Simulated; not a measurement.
Results of a calculation; reference values are marked as such.
Species: Mn X. Configuration: [Ne] 3s2 3p4 (the NIST ground configuration). Code: a radial shooting solver on a logarithmic mesh with Libxc functionals. Model: scalar-relativistic Kohn-Sham, RPBE, spin-unpolarised, spherical densities, point nucleus.

Normalised radial functions P(r) = r R(r), r in bohr:

```
   r/bohr * 2s, o 2p, + 3d (the largest magnitude, 1.97, reaches the edge; | marks zero, & curves that meet)
 0.006176                             &     *
 0.007914                             &      *
  0.01014                             +o      *
    0.013                             +o        *
  0.01665                             + o        *
  0.02134                             + o         *
  0.02735                             +   o        *
  0.03505                             +    o       *
  0.04491                             +       o   *
  0.05755                             +       *  o
  0.07375                             |+ *           o
   0.0945                         *   |+                 o
   0.1211                *            | +                    o
   0.1552        *                    |  +                      o
   0.1989   *                         |    +                     o
   0.2548  *                          |       +                o
   0.3266      *                      |          +        o
   0.4185              *              |            o+
   0.5363                     *       |      o        +
   0.6872                          *  |  o            +
   0.8806                            *|o            +
    1.128                             &         +
    1.446                             &    +
    1.853                             & +
    2.375                             &+
    3.043                             &
      3.9                             &
    4.997                             &
```

2s: eigenvalue -960.88 eV, 1 radial node at r = 0.0821 bohr, <r> = 0.278 bohr, 90 % of the charge inside 0.431 bohr. 2p: eigenvalue -847.54 eV, 0 radial nodes, <r> = 0.246 bohr, 90 % of the charge inside 0.402 bohr. 3d (empty): eigenvalue -187.24 eV, 0 radial nodes, <r> = 0.755 bohr, 90 % of the charge inside 1.18 bohr.

Timing: the calculation behind this took 0.1 s of wall time on one thread (processor not recorded).
